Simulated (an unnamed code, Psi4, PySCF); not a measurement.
trans-dichloroethylene (C2H2Cl2), singlet, at a GFN2-xTB geometry, atoms displaced at random by about 0.08 Å a coordinate. Base run: PySCF with PBE/6-31G, gradient.

PySCF was given this input:
```python
from pyscf import gto, scf, dft

mol = gto.M(
    atom='''
Cl    2.224087    0.380646   -0.014178
C     0.540191   -0.315537   -0.000565
C    -0.632745    0.453531    0.082247
Cl   -2.086022   -0.311559    0.022939
H     0.500811   -1.478056   -0.054490
H    -0.676398    1.384362   -0.030781
''',
    basis='6-31g',
    charge=0,
    spin=0,
    verbose=3,
)

mf = dft.RKS(mol)
mf.xc = 'pbe'
mf.kernel()
g = mf.nuc_grad_method()
grad = g.kernel()
```

Programs used: unnamed code, Psi4, PySCF; a row that names a program was run with it.

The coordinate followed is y of atom 5.

Each row names what was changed in the base input (with any setting that the change needs).

```csv
change,dE/dx (Eh/bohr),net force (Eh/bohr)
base,-0.040243,0.000018
grid_response = on,-0.040243,0.000000
grids.level = 0; grid_response = on,-0.041837,0.000000
code = psi4,-0.040239,0.000042
conv_tol = 1e-4,-0.040219,0.000018
code = unnamed,-0.040245,0.000000
grids.level = 1; grid_response = on,-0.040205,0.000000
finite difference step (bohr) = 0.05; conv_tol = 1e-11,-0.039928,-
grids.level = 1; grid_response = off,-0.040241,0.000121
density fitting = on; auxbasis_response = off,-0.040205,0.000760
conv_tol = 1e-11,-0.040243,0.000018
finite difference step (bohr) = 1e-3; conv_tol = 1e-11,-0.040243,-
```

The net force is zero for an exact gradient.
